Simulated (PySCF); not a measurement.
CaO2. Atoms are numbered in the order given.

```xyz
3

Ca     0.0000     0.0000     0.8088
O      0.0000    -0.7424    -1.0109
O      0.0000     0.7424    -1.0109
```
Charge 0, spin multiplicity 1.

Geometry: PBE0-D3(BJ)/def2-TZVP.

The numbers are results of PBE0/def2-TZVPD in PySCF, not measurements.

Mulliken values depend strongly on the basis, most of all with diffuse functions as here. ESP charges are fitted to the potential on shells at 1.4 to 2.0 van der Waals radii. Atomic charges (e):

| atom | ESP fit | IAO | Mulliken | meta-Löwdin |
|---|---|---|---|---|
| Ca1 | 1.15 | 1.86 | 1.28 | 1.48 |
| O2 | -0.57 | -0.93 | -0.64 | -0.74 |
| O3 | -0.57 | -0.93 | -0.64 | -0.74 |
